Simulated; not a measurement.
Values are calculated unless marked as measured or tabulated.
Kinetic energies: the exact non-interacting value of the Kohn-Sham orbitals and orbital-free approximations, in hartree. Species: Ne [Ne]; He [He]; Cu [Ar] 3d10 4s1; Rn [Rn]; Ag [Kr] 4d10 5s1. Level of theory: non-relativistic Kohn-Sham, LDA (Slater exchange, Perdew-Wang correlation), spin-polarised, spherical densities, point nucleus (a radial shooting solver on a logarithmic mesh with Libxc functionals). Every spin shell is full or empty, so the densities are truly spherical. Functionals are evaluated on that one density, not self-consistently.

functional,Ne,He,Cu,Rn,Ag
exact,127.737,2.76739,1635.99,21854.7,5191.82
Thomas-Fermi,116.78,2.4555,1530.3,20872,4912.0
TF + vW,206.22,5.2229,2345.9,28417,7111.2
LC94,127.46,2.7543,1633.4,21862,5195.3
Perdew 92,126.73,2.7636,1621.1,21712,5156.8
Thakkar,127.41,2.7631,1626.3,21682,5163.1
Pearson,124.47,2.6311,1613.8,21679,5143.1
DePristo-Kress,127.17,2.7570,1632.1,21813,5187.2
Ernzerhof,127.85,2.8527,1627.3,21754,5171.3

Timing: 5 timed runs behind this took 0.06 to 0.27 s of wall time each (median 0.18 s), on one thread of Arm Neoverse V2. The hosts were shared with other jobs.
